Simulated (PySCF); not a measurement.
Members of one family of related compounds. The calculation used TDDFT CAM-B3LYP/def2-SVPD, vertical, gas phase, core orbitals frozen in the response in PySCF 2.14.0, density-fitted response routines. Geometries: PBE0-D3(BJ)/def2-SVP; one conformer of each isolated species. Triplets are in the Tamm–Dancoff approximation. 'Strongest' means the level of largest summed f among the lowest 10 singlets; it needn't be the same kind of state in each. Atoms past krypton carry core potentials; spin–orbit coupling is left out.

**Question.** Rank by computed lowest singlet excitation energy, lowest first.
A. `C=C[Si]([SiH3])([SiH3])[SiH3]` (Si(vinyl)(SiH3)3)
B. `C=C[Si](I)(I)I` (Si(vinyl)I3)
C. `C=C[Si](Br)(Br)Br` (Si(vinyl)Br3)
D. `C=C[Si](F)(F)F` (Si(vinyl)F3)

**Answer.** B (4.54 eV), A (6.02 eV), C (6.18 eV), D (7.10 eV).

```tsv
SMILES	S1 (eV)	strongest (eV)	first f ≥ 0.01 (nm)	α (au)	f (strongest)	T1 (eV)	S1 mainly
C=C[Si](I)(I)I	4.54	5.89	259	156.2	0.04	4.10	H→L (94%)
C=C[Si]([SiH3])([SiH3])[SiH3]	6.02	6.02	206	146.3	0.17	4.00	H→L (96%)
C=C[Si](Br)(Br)Br	6.18	6.30	197	111.7	0.16	3.99	H-3→L (46%)
C=C[Si](F)(F)F	7.10	7.42	167	46.1	0.38	4.22	H-1→L (97%)
```

H and L stand for HOMO and LUMO.

- `C=C[Si](I)(I)I`: Löwdin shares by element: HOMO iodine 100%; LUMO iodine 72%, silicon 23%.
- `C=C[Si]([SiH3])([SiH3])[SiH3]`: Löwdin shares by element: HOMO silicon 37% or more, carbon 31% (atoms not listed hold the other 32%); LUMO carbon 54%, silicon 19% or more (atoms not listed hold the other 27%).
- `C=C[Si](Br)(Br)Br`: Löwdin shares by element: HOMO bromine 53% or more, carbon 39%; LUMO carbon 57%, silicon 14%, bromine 7% or more (atoms not listed hold the other 21%).
- `C=C[Si](F)(F)F`: Löwdin shares by element: HOMO carbon 82%, silicon 4%; LUMO carbon 71%, silicon 8%, hydrogen 6% or more.

Timing: 4 timed runs behind this (TDDFT CAM-B3LYP/def2-SVPD; inputs of 9 to 18 atoms) took 1.7 to 10 min of wall time each, on one thread of various Arm Neoverse and Intel Xeon processors. The hosts were shared with other jobs.
